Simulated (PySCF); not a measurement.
Isomers of C5H10. All species are isolated molecules in the gas phase. One relaxed conformer stands for each flexible species; it need not be the lowest. Strings in code marks are SMILES.

The numbers are results of PBE-D3(BJ)/def2-TZVP // PBE0-D3(BJ)/def2-TZVP in PySCF 2.14.0, not measurements. All candidates: neutral, multiplicity 1. 

- HOMO = -5.51 eV
- HOMO–LUMO gap = 5.34 eV

Question: Which member has these values?
(A) `CC1CCC1`
(B) `CCC1CC1` (C–C–C–C torsion 154°)
(C) `C[C@@H]1C[C@H]1C`
(D) `CC=C(C)C`

Answer: D, `CC=C(C)C`. The others give `CC1CCC1`: -6.99 eV, 7.52 eV; `C[C@@H]1C[C@H]1C`: -6.34 eV, 7.09 eV; `CCC1CC1` (C–C–C–C torsion 154°): -6.60 eV, 7.27 eV
